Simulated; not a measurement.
Coulomb parameter of the 5f shell of the americium ion Am3+ in the model configuration [Rn] 5f5 7p1, as a second difference U = [E(n + 0.25) + E(n - 0.25) - 2 E(n)] / (0.25)^2 with all orbitals relaxed. "Bare": the charge of the atom changes with n. "Screened": the 7p shell takes up the change at fixed total charge, which measures U(5f,5f) + U(7p,7p) - 2 U(5f,7p). Method: Dirac Kohn-Sham, PBE, spin-unpolarised, spherical densities, point nucleus; open shells are shared between the two j in proportion to 2j + 1; computed with a radial shooting solver on a logarithmic mesh with Libxc functionals.

case                 configuration  E - E(n) (eV)
start                 [Rn] 5f5 7p1          0.000
bare +0.25         [Rn] 5f5.25 7p1         -8.669
bare -0.25         [Rn] 5f4.75 7p1          9.600
screened +0.25  [Rn] 5f5.25 7p0.75         -4.229
screened -0.25  [Rn] 5f4.75 7p1.25          4.566

U(bare) = 14.896 eV, U(screened by 7p) = 5.391 eV.

Cost: 5 timed runs behind this took 0.21 to 0.24 s of wall time each (median 0.22 s), on one thread (processor not recorded).
